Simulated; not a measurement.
The gradient vanishes at this geometry of C2H3FSi (drawn as FC#C[SiH3]).

```xyz
7

F     -3.2256     0.0000     0.0000
C     -1.9601     0.0000     0.0000
C     -0.7460     0.0000     0.0000
Si     1.1119     0.0000     0.0000
H      1.0834     1.5201     0.0000
H      1.0834    -1.5201     0.0000
H      2.6530     0.0000     0.0000
```
Charge 0, spin multiplicity 1.

### Question
Is this stationary point a minimum or a saddle point for PBE0/def2-TZVP, restricted as run? Give the evidence from the Hessian.

### Answer
First-order saddle, 1520i cm⁻¹. Harmonic wavenumbers (cm⁻¹): 1520i, 90, 124, 383, 446, 484 (the lowest ones). The lowest imaginary mode moves mainly H7, H5, H6. Stepping along it and relaxing lowers the energy by 3.46 eV: the bonds are kept (that point against this one: H–Si 1.48 against 1.52/1.54 Å; C–Si 1.82 against 1.86 Å; sorted bond angles differing by up to 71°), and the point group is then C3v (minimum). The drop is so large because the four bonds at silicon go from planar to tetrahedral.
